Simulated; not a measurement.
C13H14O2S, SMILES CCc1ccc2cccc(S(C)(=O)=O)c2c1. Heavy atoms are numbered as in [CH3:1][CH2:2][c:3]1[cH:4][cH:5][c:6]2[cH:7][cH:8][cH:9][c:10]([S:11]([CH3:12])(=[O:13])=[O:14])[c:15]2[cH:16]1.

Level of theory: the program with PBE-D3(BJ)/def2-SVP.

Bond lengths of the relaxed neutral molecule (Å): C1–C2 1.537, C2–C3 1.511, C3–C4 1.427, C3–C16 1.391, C4–C5 1.384, C5–C6 1.426, C6–C7 1.425, C6–C15 1.444, C7–C8 1.385, C8–C9 1.419, C9–C10 1.389, C10–S11 1.813, C10–C15 1.436, S11–C12 1.811, S11–O13 1.483, S11–O14 1.483, C15–C16 1.425.

**Question.** How do the bond lengths change in the relaxed lowest triplet? (Estimate from the structure and the level; the computed values follow.)

**Answer.** 
```
bond     neutral (Å)  triplet (Å)
-------  -----------  -----------
C1–C2          1.537        1.539
C2–C3          1.511        1.504
C3–C4          1.427        1.384
C3–C16         1.391        1.451
C4–C5          1.384        1.428
C5–C6          1.426        1.424
C6–C7          1.425        1.416
C6–C15         1.444        1.450
C7–C8          1.385        1.440
C8–C9          1.419        1.376
C9–C10         1.389        1.446
C10–S11        1.813        1.788
C10–C15        1.436        1.440
S11–C12        1.811        1.810
S11–O13        1.483        1.487
S11–O14        1.483        1.487
C15–C16        1.425        1.411
```
